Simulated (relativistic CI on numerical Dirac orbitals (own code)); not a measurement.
# Level scheme of Es⁴²⁺

Computed by Dirac-Coulomb-Breit CI, separate exchange-only KLI orbitals for each configuration, a model potential for QED, unscaled Slater integrals (own radial code, finite nucleus).

CI space (outside the closed core [Ar] 3d10): 4s2 4p6 4d10 4f11, 4s2 4p6 4d9 4f12, 4s2 4p6 4d10 4f10 5s, 4s2 4p6 4d8 4f13, 4s2 4p6 4d10 4f9 5s2, 4s2 4p6 4d10 4f10 5p, 4s2 4p5 4d10 4f12, 4s2 4p6 4d10 4f10 5d, 4s2 4p4 4d10 4f13, 4s 4p6 4d10 4f12, 4s2 4p5 4d9 4f13, 4p6 4d10 4f13, 4s 4p6 4d9 4f13, 4s 4p6 4d10 4f11 5s, 4s 4p5 4d10 4f13, 4p6 4d10 4f12 5s. Levels of other configurations are missing.

The lowest level is 4s2 4p6 4d10 4f11 4I°_15/2, with 80 % of that term; Hund's rules for 4s2 4p6 4d10 4f11 give 4I° with J = 15/2, in agreement.

| No. | Configuration | Term | J | E (eV) | % | jj configuration (%) |
| --- | --- | --- | --- | --- | --- | --- |
| 1 | 4s2 4p6 4d10 4f11 | 4I° | 15/2 | 0.0000 | 80 | 4f7/2^5 (95) |
| 2 | 4s2 4p6 4d10 4f11 | 2G° | 9/2 | 4.8692 | 46 | 4f7/2^5 (99) |
| 3 | 4s2 4p6 4d10 4f11 | 2H° | 11/2 | 6.7926 | 52 | 4f7/2^5 (95) |
| 4 | 4s2 4p6 4d10 4f11 | 2P° | 3/2 | 7.9065 | 39 | 4f7/2^5 (99) |
| 5 | 4s2 4p6 4d10 4f11 | 2D° | 5/2 | 13.8414 | 59 | 4f7/2^5 (93) |
| 6 | 4s2 4p6 4d10 4f11 | 2F° | 7/2 | 17.0145 | 46 | 4f7/2^5 (91) |
| 7 | 4s2 4p6 4d10 4f11 | 4I° | 13/2 | 17.3487 | 94 | 4f5/2^5 4f7/2^6 (98) |
| 8 | 4s2 4p6 4d10 4f11 | 2H° | 9/2 | 21.8884 | 38 | 4f5/2^5 4f7/2^6 (98) |
| 9 | 4s2 4p6 4d10 4f11 | 4G° | 11/2 | 23.2167 | 43 | 4f5/2^5 4f7/2^6 (94) |
| 10 | 4s2 4p6 4d10 4f11 | 4F° | 7/2 | 23.6502 | 61 | 4f5/2^5 4f7/2^6 (99) |
| 11 | 4s2 4p6 4d10 4f11 | 4S° | 3/2 | 24.3549 | 49 | 4f5/2^5 4f7/2^6 (99) |
| 12 | 4s2 4p6 4d10 4f11 | 2K° | 15/2 | 24.7591 | 61 | 4f5/2^5 4f7/2^6 (93) |
| 13 | 4s2 4p6 4d10 4f11 | 4G° | 9/2 | 26.6181 | 70 | 4f5/2^5 4f7/2^6 (97) |
| 14 | 4s2 4p6 4d10 4f11 | 2D° | 5/2 | 27.5674 | 50 | 4f5/2^5 4f7/2^6 (95) |
| 15 | 4s2 4p6 4d10 4f11 | 2P° | 1/2 | 28.7937 | 80 | 4f5/2^5 4f7/2^6 (99) |
| 16 | 4s2 4p6 4d10 4f11 | 2I° | 13/2 | 29.7255 | 64 | 4f5/2^5 4f7/2^6 (98) |
| 17 | 4s2 4p6 4d10 4f11 | 2I° | 11/2 | 30.7368 | 48 | 4f5/2^5 4f7/2^6 (97) |
| 18 | 4s2 4p6 4d10 4f11 | 4D° | 3/2 | 31.3873 | 40 | 4f5/2^5 4f7/2^6 (95) |
| 19 | 4s2 4p6 4d10 4f11 | 2L° | 17/2 | 31.7227 | 100 | 4f5/2^5 4f7/2^6 (100) |
| 20 | 4s2 4p6 4d10 4f11 | 4D° | 7/2 | 31.8683 | 67 | 4f5/2^5 4f7/2^6 (92) |
| 21 | 4s2 4p6 4d10 4f11 | 4G° | 5/2 | 31.9265 | 37 | 4f5/2^5 4f7/2^6 (97) |
| 22 | 4s2 4p6 4d10 4f11 | 2H° | 9/2 | 36.4979 | 63 | 4f5/2^5 4f7/2^6 (89) |
| 23 | 4s2 4p6 4d10 4f11 | 4I° | 11/2 | 37.4585 | 63 | 4f5/2^4 4f7/2^7 (96) |
| 24 | 4s2 4p6 4d10 4f11 | 4I° | 9/2 | 40.4400 | 39 | 4f5/2^4 4f7/2^7 (92) |
| 25 | 4s2 4p6 4d10 4f11 | 2G° | 7/2 | 41.2589 | 75 | 4f5/2^5 4f7/2^6 (66) |
| 26 | 4s2 4p6 4d10 4f11 | 4F° | 5/2 | 44.1356 | 46 | 4f5/2^4 4f7/2^7 (98) |
| 27 | 4s2 4p6 4d10 4f11 | 2P° | 3/2 | 44.5423 | 30 | 4f5/2^4 4f7/2^7 (96) |
| 28 | 4s2 4p6 4d10 4f11 | 2K° | 13/2 | 45.4379 | 59 | 4f5/2^4 4f7/2^7 (96) |
| 29 | 4s2 4p6 4d10 4f11 | 2G° | 7/2 | 45.6509 | 57 | 4f5/2^4 4f7/2^7 (71) |
| 30 | 4s2 4p6 4d10 4f11 | 2L° | 15/2 | 48.9571 | 79 | 4f5/2^4 4f7/2^7 (97) |

Energies count from the lowest computed level; ° marks odd parity. Filled j subshells are mostly left out of the jj labels.

The mean weight of the leading LS term, summed over parents, in these 30 levels is 58 %, and that of the leading jj configuration (from the same eigenvectors) 94 %, so jj coupling describes them better and the LS labels are nominal.

At this charge energies of transitions that change n are usually good to better than 1 %, and those within a shell (Δn = 0) to a few per cent.

LS names give the leading component of a level, which can be under half, so a name can repeat, a term be missing and a line seem to break the LS rules.

Run time: the run behind this needed 3 s of wall time on one thread (processor not recorded).
